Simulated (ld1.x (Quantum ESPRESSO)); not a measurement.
## Pt (Z = 78): ultrasoft pseudisation with PBEsol, scalar-relativistic reference atom.

```json
{
 "Element": "platinum (Pt)",
 "Generator": "ld1.x (Quantum ESPRESSO) 7.5",
 "Type": "ultrasoft",
 "Functional": "PBEsol",
 "Relativity": "scalar-relativistic",
 "Frozen core": "[Kr] 4d10 4f14",
 "Valence charge": "18",
 "Reference configuration": "5s2 5p6 5d9 6s1 6p0",
 "Partial waves": "5s (bound): rcut 1.20, rcutus 1.45 bohr; 6s (bound): rcut 1.20, rcutus 1.45 bohr; 5p (bound): rcut 1.60, rcutus 1.95 bohr; 6p (bound, empty): rcut 1.60, rcutus 1.95 bohr; 5d (bound): rcut 1.10, rcutus 1.45 bohr; 5d channel at 0.4 Ry: rcut 1.10, rcutus 1.45 bohr",
 "Local potential": "all-electron potential smoothed inside 1.25 bohr (lloc = -1)",
 "Core correction": "a·sin(br)/r model core inside 0.80 bohr",
 "Augmentation charge": "built from norm-conserving waves at rcut, not smoothed further"
}
```

All-electron outer shells of the reference configuration (PBEsol, scalar-relativistic, ld1.x):

```json
{"shell": "4d", "level (eV)": "-306.68", "outermost node (bohr)": "0.20", "outermost maximum (bohr)": "0.42"}
{"shell": "5s", "level (eV)": "-101.88", "outermost node (bohr)": "0.49", "outermost maximum (bohr)": "0.87"}
{"shell": "4f", "level (eV)": "-70.14", "outermost node (bohr)": "–", "outermost maximum (bohr)": "0.38"}
{"shell": "5p", "level (eV)": "-56.04", "outermost node (bohr)": "0.53", "outermost maximum (bohr)": "0.98"}
{"shell": "5d", "level (eV)": "-6.17", "outermost node (bohr)": "0.57", "outermost maximum (bohr)": "1.26"}
{"shell": "6s", "level (eV)": "-5.70", "outermost node (bohr)": "1.14", "outermost maximum (bohr)": "2.38"}
{"shell": "6p", "level (eV)": "-0.78", "outermost node (bohr)": "1.36", "outermost maximum (bohr)": "3.60"}
```

Calculated quality:

```
Largest excitation error                  : +1659 meV (all-electron minus pseudo) for 5s2 5p6 5d9 6s0 6p0, out of 7 test configurations
Lowest eigenvalue of the overlap operator : -0.30 (p channel); it is negative, so in a basis up to 400 Ry S is not positive definite and the file is unfit for use
```

A Bessel basis up to 400 Ry misses an occupied level by 1.98 Ry, so cutoffs and ghosts were not judged. Its overlap operator is not positive definite in a basis up to 400 Ry (lowest eigenvalue p -0.30), so the file is unfit for use: the generalised eigenproblem breaks down once the basis is large enough, and its test numbers describe a broken file. The potential misses its own reference levels by up to 1.3 eV, so it is not fit for use.

Generation and tests took about 4 s on one core of a shared server CPU.
